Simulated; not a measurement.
C₁₃H₁₄OS⁻, that is methyldiphenylsulfonium hydroxide with one electron more. Total charge -1; doublet. Geometry PBE0-D4/def2-SVP; atoms count from 1.

```xyz
29

C    -0.722   -0.354    2.360
S     0.133   -0.842    0.917
C    -0.807   -1.369   -0.429
C    -2.077   -0.780   -0.766
C    -2.781   -1.244   -1.859
C    -2.297   -2.293   -2.670
C    -1.045   -2.883   -2.329
C    -0.321   -2.439   -1.247
C     0.864    0.764    0.396
C     0.825    1.108   -0.955
C     1.514    2.234   -1.404
C     2.271    2.998   -0.513
C     2.317    2.635    0.835
C     1.611    1.527    1.301
H    -1.551    0.328    2.105
H     0.398    0.269    3.672
H    -1.111   -1.292    2.791
H    -2.478    0.023   -0.141
H    -3.747   -0.784   -2.097
H    -2.869   -2.649   -3.530
H    -0.649   -3.706   -2.934
H     0.641   -2.899   -0.998
H     0.245    0.483   -1.641
H     1.458    2.516   -2.460
H     2.820    3.875   -0.867
H     2.900    3.233    1.542
H     1.608    1.270    2.367
O     1.121    0.504    4.350
H     1.726   -0.232    4.204
```

The highest occupied level of the relaxed charge -1 doublet lies above zero (up to 1.17 eV). By energy differences its removal costs 0.30 eV (each at its own geometry, to the charge 0 singlet, at PBE0-D4/def2-SVP); self-interaction error and the lack of diffuse functions both raise the level. In the doublet geometry the species has come apart into loosely held pieces.

Question: Estimate the Mulliken populations from the PBE0/def2-SVP orbitals of the program.

Answer: 
```tsv
atom	charge (e)	spin (α − β)
C1	-0.43	0.03
S2	0.15	0.07
C3	-0.23	0.22
C4	-0.01	0.25
C5	-0.03	-0.14
C6	-0.09	0.43
C7	-0.05	-0.04
C8	0.02	0.09
C9	-0.08	0.09
C10	-0.01	-0.01
C11	-0.03	0.01
C12	-0.03	0.02
C13	-0.04	-0.01
C14	0.00	0.02
H15	0.03	0.00
H16	0.22	0.00
H17	0.02	0.00
H18	-0.03	-0.01
H19	-0.03	0.00
H20	-0.04	-0.02
H21	-0.03	0.00
H22	-0.03	-0.01
H23	0.06	0.00
H24	-0.01	0.00
H25	-0.01	0.00
H26	0.00	0.00
H27	-0.03	0.00
O28	-0.34	0.00
H29	0.11	0.00
```
Mulliken values and Mayer orders depend strongly on the basis.

Question: Where does the spin sit?

Answer: Summed by element: C 0.97, S 0.07, H -0.04, O 0.00, of 1 unpaired in all. Largest on single atoms: C6 0.43, C4 0.25, C3 0.22.

Question: And the Mayer bond orders between bonded heavy atoms (over 0.3)?

Answer: C1–S2 1.06 (1.75 Å); S2–C3 1.03 (1.72 Å); S2–C9 0.78 (1.84 Å); C3–C4 1.17 (1.44 Å); C3–C8 1.22 (1.43 Å); C4–C5 1.52 (1.38 Å); C5–C6 1.30 (1.41 Å); C6–C7 1.22 (1.43 Å); C7–C8 1.56 (1.38 Å); C9–C10 1.44 (1.39 Å); C9–C14 1.38 (1.40 Å); C10–C11 1.40 (1.39 Å); C11–C12 1.37 (1.40 Å); C12–C13 1.38 (1.40 Å); C13–C14 1.42 (1.39 Å).
